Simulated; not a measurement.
Computed with an electronic-structure code on PBE0-D4/def2-TZVP structures; ΔE is electronic, products minus reactants. CCSD(T)/CBS adds triple-zeta CCSD(T) − MP2 to the extrapolated MP2 energy (def2 sets, frozen cores). This one scheme is used for every species. DFT in def2-TZVPP. B3LYP here is the variant with VWN-RPA as its local correlation; programs differ in this. Elements past krypton have def2 core potentials. For In outer-core shells are correlated without core-valence functions, which leaves a few kJ/mol of doubt a bond. Each species was taken in one conformer, which may not be the lowest.

Reaction (hydrogenolysis of the In–N bond): `[CH3][In]([NH2])[CH2]F` + H₂ → `[CH3][InH][CH2]F` + NH₃

```csv
level,ΔE (kcal/mol),difference from CCSD(T)/CBS
PBE-D4,-0.2,-1.6
r2SCAN-D4,-0.1,-1.5
PBE0-D4,-1.8,-3.2
B3LYP-D4,-0.4,-1.8
ωB97X-V,-0.9,-2.3
ωB97M-V,-1.0,-2.4
B2PLYP,-0.2,-1.6
PBE,-1.1,-2.5
r2SCAN,-0.4,-1.8
PBE0,-2.5,-3.9
B3LYP,-1.8,-3.2
HF/def2-TZVPP,-5.4,-6.8
MP2/def2-TZVPP,2.1,0.7
SCS-MP2/def2-TZVPP,1.0,-0.4
CCSD/def2-TZVPP,-1.2,-2.6
CCSD(T)/def2-TZVPP,0.0,-1.4
HF/def2-QZVPP,-5.3,-6.7
MP2/def2-QZVPP,2.9,1.5
SCS-MP2/def2-QZVPP,1.7,0.3
HF/CBS(def2),-5.3,-6.7
MP2/CBS(def2),3.5,2.1
CCSD/CBS(def2),0.1,-1.3
CCSD(T)/CBS,1.4,0
```

Largest T1 diagnostic among the species: 0.013.

In def2-TZVPP, CCSD(T) changes the Hartree–Fock value by +5.5 kcal/mol (the triples alone add +1.2 kcal/mol) and MP2 changes it by +7.6 kcal/mol. The D4 term adds +1.3 kcal/mol with B3LYP and +0.8 kcal/mol with PBE0; it sums over pairs of atoms, weighted by their polarisabilities, and B3LYP, whose exchange is more repulsive, gets the larger term.

CCSD(T)/CBS has its own doubt, a few kJ/mol and more with outer-core shells, so smaller differences from it don't rank the levels.

Wall-clock times of runs on species here (2 to 12 atoms): B97M-V/def2-TZVPP single point (2 runs), 0.15 to 1.2 s each on 2 threads; r2SCAN-D4/def2-TZVPP single point (4 runs), 0.2 to 16 s each on 2 to 4 threads; CCSD(T)/def2-QZVPP single point (2 runs), 0.15 to 10 s each on 2 threads; CCSD(T)/def2-TZVPP single point (4 runs), 0.1 s to 14 min each on 2 to 4 threads. They ran on various AMD EPYC and Arm Neoverse processors (where recorded). Some hosts were shared with other jobs. The program was a development build.
